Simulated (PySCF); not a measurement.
Species: CH10OSi3.
SMILES with atom numbers: `[CH3:1][SiH2:2][SiH2:3][O:4][SiH3:5]` (hydrogens: H6, H7, H8 on C1; H9, H10 on Si2; H11, H12 on Si3; H13, H14, H15 on Si5)

Geometry (PBE0-D3(BJ)/def2-SVP, Å), atoms numbered from 1 in this order:
```
atom  x, y, z in Å
C1    -2.9089   -0.0781   -0.2886
Si2   -1.1908    0.2891    0.3991
Si3    0.3848   -1.2051   -0.4982
O4     1.9091   -0.9145    0.1093
Si5    3.0287    0.2771    0.3768
H6    -3.6500    0.6257    0.1197
H7    -3.2259   -1.0991   -0.0264
H8    -2.9192    0.0127   -1.3856
H9    -0.7812    1.6894    0.0544
H10   -1.1890    0.1789    1.8932
H11    0.0244   -2.6174   -0.1692
H12    0.3994   -1.0725   -1.9922
H13    4.1301   -0.2888    1.2048
H14    3.5838    0.7735   -0.9190
H15    2.3992    1.4252    1.0995
```

Method used: core-valence-separated Tamm–Dancoff BHandHLYP/aug-pcX-1 (pcseg-1 on H, def2-SVPD on Si) in PySCF, non-relativistic, gas phase, PBE0-D3(BJ)/def2-SVP geometry.

Computed oxygen K-edge spectrum, Gaussian lines of 0.8 eV full width, highest printed point 100; it ends one width below the last computed root. No empirical shift is added; at this level the pattern usually sits a few eV under experiment.

photon energy (eV), absorption and a bar:
```
    530.8          0 
    530.9          0 
    531.0          0 
    531.1          1 
    531.2          2 
    531.3          3 #
    531.4          4 #
    531.5          6 ##
    531.6          9 ###
    531.7         10 ###
    531.8         12 ###
    531.9         12 ####
    532.0         11 ###
    532.1         10 ###
    532.2          8 ##
    532.3          6 ##
    532.4          5 #
    532.5          5 #
    532.6          6 ##
    532.7         10 ###
    532.8         16 #####
    532.9         27 ########
    533.0         40 ############
    533.1         56 #################
    533.2         72 ######################
    533.3         86 ##########################
    533.4         96 #############################
    533.5        100 ##############################
    533.6         99 ##############################
    533.7         93 ############################
    533.8         86 ##########################
    533.9         77 #######################
    534.0         68 #####################
```

Question: Where are the maxima, and which lines make them up?

Answer: 2 maxima:
- 531.9 eV: O4 (siloxane oxygen), 531.88 eV, f = 0.005, 100 % of the height at the exact maximum
- 533.5 eV: O4 (siloxane oxygen), 533.39 eV, f = 0.027, 58 % of the height at the exact maximum; O4 (siloxane oxygen), 533.57 eV, f = 0.013, 29 % of the height at the exact maximum

Roots within 0.03 eV on the same or equivalent atoms count as one line; shares under 12 % aren't listed.

Vibrational structure and lifetime widths aren't in the curve. The ionisation threshold wasn't computed; near and above it a finite basis only mimics Rydberg series and continuum.

One conformer stands for the species.

Run time: the PySCF run behind this (15 atoms in its input) took 29 s of wall time on one thread (processor not recorded).
